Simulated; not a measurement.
One composition, many first guesses: C2H7NSi, drawn as [H]/N=C\[SiH2]C. Multiplicity 1 throughout.

Start A:

```xyz
11

H      1.7618     2.1993    -0.6962
N      1.8779     1.2892    -1.1659
C      1.1215     0.2900    -0.8897
Si    -0.2237     0.4262     0.3717
C     -1.1167    -1.2070     0.5148
H      1.2719    -0.6539    -1.4015
H      0.3616     0.7770     1.6740
H     -1.1747     1.4705    -0.0368
H     -1.9231    -1.1231     1.2720
H     -1.5575    -1.4745    -0.4674
H     -0.3989    -1.9938     0.8250
```
Charge 0, spin multiplicity 1.

Method: PBE/def2-TZVP, restricted.

```
                                                          start                                                                                          first stationary point  final structure  point group; torsions N2-C3-Si4-C5, C3-Si4-C5-H9 (°)  ΔE (kcal/mol)
-  ------------------------------------------------------------  --------------------------------------------------------------------------------------------------------------  ---------------  ----------------------------------------------------  -------------
A  torsions set: N2-C3-Si4-C5 = 180 deg, C3-Si4-C5-H9 = 180 deg  first-order saddle (Cs; mode on H; against the end: another conformation, C–Si–C–N torsions 180° against 121°)       same bonds                                        C1; -121, -180            0.2
B                           force-field geometry of the drawing                                                                                                         minimum       same bonds                                            Cs; 0, -61            0.0
C  torsions set: N2-C3-Si4-C5 = -60 deg, C3-Si4-C5-H9 = -60 deg                                                                                                         minimum       same bonds                                            Cs; 0, -61            0.0
D     torsions set: N2-C3-Si4-C5 = 60 deg, C3-Si4-C5-H9 = 0 deg                                                                                                         minimum       same bonds                                            Cs; 0, -60            0.0
E  torsions set: N2-C3-Si4-C5 = 60 deg, C3-Si4-C5-H9 = -120 deg                                                                                                         minimum       same bonds                                           Cs; 0, -180            0.0
F    torsions set: N2-C3-Si4-C5 = 0 deg, C3-Si4-C5-H9 = -60 deg                                                                                                         minimum       same bonds                                            Cs; 0, -61            0.0
```

A symmetric start tends to keep its symmetry and may stop on a saddle point; such points were followed down their imaginary modes. ΔE is the electronic energy of the final structure above the lowest one found. Bonds are judged by distance (1.2 times the sum of covalent radii, 1.32 for bridging hydrogen, 1.5 where pieces are held stiffly; atoms across a flat four-ring of two O, N, S or halogen bridges, and doubly bridged s-block atoms, are not joined). A few starts can't show that the lowest structure is among them.
